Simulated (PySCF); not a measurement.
Bond length, frequency and bond energy of PaF by level of theory

State: triplet, about 2.0 electrons in the 5f shell (Mulliken), real f orbitals that mix terms. Set-up: basis Pa ANO-RCC-VDZP, F ANO-RCC-VDZP; spin-free X2C with a Gaussian nucleus; PySCF 2.14. De refers to Pa (5f2 6d1 7s2) + F in their high-spin ground configurations, without counterpoise correction. The functionals are run spin-unrestricted. A positive dipole means Pa(−)F(+).

```
      Level  Re (Å)  ωe (cm⁻¹)  De (eV)  μ (D)  CPU s a point (SCF and correlation, without the integrals)
        UHF   2.089        546      n/a  -2.61                                                           2
    UHF-MP2   2.051        581      n/a    n/a                                                         2.9
UHF-SCS-MP2   2.061        573      n/a    n/a                                                         n/a
        PBE   2.048        575     7.39  -1.87                                                         2.8
     r²SCAN   2.047        580     6.94  -1.92                                                         5.1
      B3LYP   2.061        567     7.02  -2.23                                                           4
       PBE0   2.044        579     6.92  -2.10                                                         8.7
      B97-3   2.057        563     6.89  -2.21                                                         2.7
```

The bond length runs from 2.044 Å (PBE0) to 2.089 Å (UHF). De spans 6.89 eV (B97-3, global hybrid GGA) to 7.39 eV (PBE, GGA).

Correlated steps freeze 35 core orbitals. These are scalar-relativistic numbers at best; spin–orbit coupling would shift them, the dissociation energy most. With d or f electrons several states lie close, and the lowest PBE0 determinant need not be the measured ground state.

The whole job (state search and all levels along the bond) took about 22 min on 2 threads of Intel Xeon Platinum 8488C (shared host), peak memory 2.1 GiB.
